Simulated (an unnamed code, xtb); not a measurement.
Species: InCl, charge 0, multiplicity 1. SMILES: [Cl][In]

Atoms: In1, Cl2. Bonds: In1-Cl2.

Optimised bond lengths (Å) and angles (degrees) at several levels: GFN-FF with xtb; HF/def2-TZVP with the unnamed code; SVWN5/def2-TZVP with the unnamed code; PBE/def2-TZVP with the unnamed code; wB97X-V/def2-TZVP with the unnamed code.

```csv
coordinate,GFN-FF,HF/def2-TZVP,SVWN5/def2-TZVP,PBE/def2-TZVP,wB97X-V/def2-TZVP
In1-Cl2,2.287,2.430,2.386,[?],2.406
```

What belongs in the gaps?


- In1-Cl2, PBE/def2-TZVP: 2.436
